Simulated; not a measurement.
The aluminium ion Al+, configuration [Ne] 3s2. All-electron calculation, scalar-relativistic Kohn-Sham, LDA (Slater exchange, Perdew-Zunger correlation), spin-polarised, spherical densities, finite nucleus; Fermi nuclear charge, rms radius 3.061 fm. Program: a radial shooting solver on a logarithmic mesh with Libxc functionals.

Unscreened Slater integrals over Kohn-Sham orbitals (eV). They are taken over the spin-up orbitals. Empty in this configuration: 3p.

integral     value
F0(3s,3s)   10.368
F0(3s,2p)   13.809
G1(3s,2p)  0.92797
F0(3s,2s)   13.750
G0(3s,2s)  0.73230
F0(3s,1s)   14.920
G0(3s,1s)  0.33542
F0(3s,3p)   9.3089
G1(3s,3p)   6.0356
F0(2p,2p)   41.595
F2(2p,2p)   18.912
F0(2p,2s)   40.182
G1(2p,2s)   24.017
F0(2p,1s)   59.136
G1(2p,1s)   7.7230
F0(2p,3p)   11.628
F2(2p,3p)   1.6378
G0(2p,3p)  0.68073
G2(2p,3p)  0.64317
F0(2s,2s)   39.312
F0(2s,1s)   55.780
G0(2s,1s)   4.3776
F0(2s,3p)   11.559
G1(2s,3p)  0.53478
F0(1s,1s)   212.40
F0(1s,3p)   12.499
G1(1s,3p)  0.43078
F0(3p,3p)   8.5316
F2(3p,3p)   4.3421

Time and hardware: the calculation behind this needed 0.13 s of wall time on one thread (processor not recorded).
